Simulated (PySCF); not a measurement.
Computed with core-valence-separated Tamm–Dancoff BHandHLYP/aug-pcX-1 (pcseg-1 on H, def2-SVPD on Si) in PySCF, non-relativistic, gas phase, PBE0-D3(BJ)/def2-SVP geometry. BHandHLYP without relativity tends to put these K edges a few eV too low, so spacings mean more than positions.

Main lines of an unknown, eV (oscillator strength): C K: 285.2 (0.008), 285.4 (0.006), 285.8 (0.026), 285.8 (0.028), 285.9 (0.032). Listed: the first five lines at most of each edge with a tenth or more of its strongest line's intensity; roots within 0.03 eV on the same or equivalent atoms are summed. Only the lowest roots were sought, and the top ones are left out.

Problem. Which candidate gives them?
A. `[SiH2](C)[Si@@H]([SiH2]CC)[SiH3]`
B. `[SiH3][Si]([SiH3])([SiH3])C(C)C`

Solution. A. 

- `CC[SiH2][Si@@H]([SiH3])[SiH2]C`: C K: 285.2 (0.008), 285.4 (0.006), 285.8 (0.026), 285.8 (0.028), 285.9 (0.032). First C line listed at 285.2 eV, hole on the sp3 carbon bound to silicon.
- `CC(C)[Si]([SiH3])([SiH3])[SiH3]`: C K: 285.1 (0.024), 285.4 (0.017), 285.8 (0.028), 286.1 (0.048), 286.2 (0.056). First C line listed at 285.1 eV, hole on the sp3 carbon bound to silicon.

One conformer each; other structures than these candidates weren't tested.

Shape of the structure used: `[CH3:1][CH2:2][SiH2:3][Si@@H:4]([SiH3:5])[SiH2:6][CH3:7]`: C1–C2–Si3–Si4 180°, C2–Si3–Si4–Si5 -41°, Si3–Si4–Si6–C7 -52°.

Of two timed runs behind this (inputs of 23 atoms), the shorter needed 72 s of wall time and the longer 73 s, on one thread of Arm Neoverse N1. The hosts were shared with other jobs.
